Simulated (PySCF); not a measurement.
`CCC1=NC(C)=CS1`, C$_{6}$H$_{9}$NS

Geometry:
```
atom   x (Å)   y (Å)   z (Å)
  C1  -2.979  -0.109   0.884
  C2  -2.065  -0.041  -0.336
  C3  -0.633  -0.338  -0.026
  N4   0.329   0.532  -0.058
  C5   1.536  -0.012   0.301
  C6   2.755   0.849   0.321
  C7   1.487  -1.345   0.618
  S8  -0.120  -1.934   0.461
  H9  -4.016   0.138   0.609
 H10  -2.980  -1.116   1.329
 H11  -2.652   0.599   1.659
 H12  -2.075   0.968  -0.772
 H13  -2.425  -0.733  -1.115
 H14   2.901   1.329  -0.659
 H15   3.654   0.270   0.567
 H16   2.644   1.657   1.062
 H17   2.305  -1.994   0.926
```

Computed with TDDFT CAM-B3LYP/aug-cc-pVDZ excited states, vertical, gas phase (PySCF). Geometry: PBE0-D3(BJ)/def2-SVP.

(1) Give the one- and two-photon strengths of the lowest singlets.

Results:

(1) δ for parallel linear polarisation; σ at the peak of a Lorentzian of half width 0.1 eV, single beam; Ω is circular over linear.
```
state  E (eV)      f  photon λ (nm)  δ (au)  σ (GM)     Ω                                  main
   S1    5.37  0.103            462    38.2    0.40  1.18      HOMO→LUMO 0.46, HOMO→LUMO+2 0.34
   S2    5.59  0.000            443    0.33    0.00  0.66  HOMO−1→LUMO+2 0.41, HOMO−1→LUMO 0.39
   S3    5.71  0.001            434      13    0.15  1.48    HOMO→LUMO+1 0.51, HOMO→LUMO+5 0.10
   S4    6.06  0.001            409      54    0.73  0.77      HOMO→LUMO 0.22, HOMO→LUMO+2 0.12
   S5    6.32  0.028            392    47.6    0.70  1.35  HOMO−2→LUMO 0.28, HOMO−2→LUMO+2 0.28
   S6    6.47  0.009            383     106    1.63  0.71    HOMO→LUMO+2 0.30, HOMO→LUMO+1 0.14
```

Among these, the strongest one-photon state is S1, the strongest two-photon state S6, with a dipole change of 2.7 D (relaxed, norm of the difference vector).

Time and hardware: the PySCF run behind this (17 atoms in its input) needed 84 s of wall time on one thread of Intel Xeon Platinum 8375C. The host was shared with other jobs.
